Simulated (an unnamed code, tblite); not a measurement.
Cost and result up the ladder for CoCl tetraazaporphyrin (C₁₆H₈ClCoN₈) (34 atoms). Total charge 0; singlet. Geometry: PBE-D4/def2-SVP.

Cartesian coordinates in Å:
```
C -1.867 1.827 -3.269
C -1.621 0.598 -3.811
C -0.925 -0.178 -2.796
N -0.552 -1.434 -2.994
C 0.079 -2.119 -2.052
C 0.496 -3.500 -2.240
C 1.091 -3.894 -1.075
C 1.039 -2.756 -0.170
N 1.519 -2.808 1.063
C 1.458 -1.758 1.868
C 1.977 -1.786 3.227
C 1.732 -0.556 3.768
C 1.063 0.229 2.743
N 0.665 1.475 2.950
C 0.056 2.168 2.000
C -0.395 3.537 2.201
C -0.990 3.931 1.037
C -0.907 2.805 0.119
N -1.410 2.848 -1.105
C -1.323 1.808 -1.920
N -0.727 0.586 -1.659
N -0.242 1.747 0.715
N 0.928 -0.511 1.581
N 0.441 -1.673 -0.792
H -2.367 2.701 -3.701
H -1.865 0.202 -4.803
H 0.332 -4.053 -3.171
H 1.540 -4.855 -0.803
H 2.463 -2.666 3.664
H 1.965 -0.165 4.765
H -0.247 4.084 3.138
H -1.457 4.886 0.771
Co -0.016 -0.006 0.006
Cl -1.935 -0.714 0.747
```

The unnamed code on 2 threads of AMD EPYC 7R13 on a shared host and a share (18 GiB) of an NVIDIA H100 80GB HBM3; xTB runs through tblite. Times are rough, summed over both states, and most runs start from the orbitals of an earlier one. No level here is sound enough to serve as a yardstick. The other state is a triplet at its own geometry.

The xTB rows come from tblite. B3LYP takes the VWN-RPA correlation. Correlated methods freeze 34 core orbitals; core or outer-core shells of Co are correlated, in sets that lack core-valence functions. The rows differ in basis, and correlated rows in double-zeta sets carry the largest basis error. Single mean-field runs in def2-TZVP are fitted with def2-universal-jkfit. HOMO above LUMO, or a gap near zero within one spin, warns that the state may not be the lowest or that an electron is smeared out.

Run but left out: HF/STO-3G (singlet: restricted singlet, unstable in another Hartree–Fock run and untested here); HF/def2-SVP, MP2/def2-SVP (singlet: restricted singlet, unstable towards broken spin symmetry).

Correlated methods converge slowly with the basis, most of all in double-zeta sets.

xTB has no spin-polarisation term.

```csv
level,functions,wall time
GFN2-xTB,122,—
GFN1-xTB,130,—
LDA (SPW92)/def2-TZVP,874,30 s
PBE-D4/def2-TZVP (with forces),874,31 s
RPA@PBE/def2-SVP,425,32 s
PBE0-D4/def2-TZVP,874,36 s
r2SCAN-D4/def2-TZVP,874,40 s
r2SCANh-D4/def2-TZVP (with forces),874,49 s
B3LYP-D4/def2-TZVP,874,58 s
```

(1) Estimate what each level gives for the triplet − singlet (eV).

## Answers

(1) 
| level | triplet − singlet (eV) | remarks |
| --- | --- | --- |
| GFN2-xTB | 0.84 | – |
| GFN1-xTB | 0.99 | – |
| LDA (SPW92)/def2-TZVP | 0.47 | gap within one spin near zero (triplet), restricted SCF unstable in HF (singlet) |
| PBE-D4/def2-TZVP (with forces) | 0.30 | restricted SCF unstable in HF (singlet) |
| RPA@PBE/def2-SVP | 0.29 | restricted SCF unstable in HF (singlet) |
| PBE0-D4/def2-TZVP | 0.05 | restricted SCF unstable in HF (singlet) |
| r2SCAN-D4/def2-TZVP | 0.21 | restricted SCF unstable in HF (singlet) |
| r2SCANh-D4/def2-TZVP (with forces) | 0.11 | restricted SCF unstable in HF (singlet) |
| B3LYP-D4/def2-TZVP | 0.16 | restricted SCF unstable in HF (singlet) |
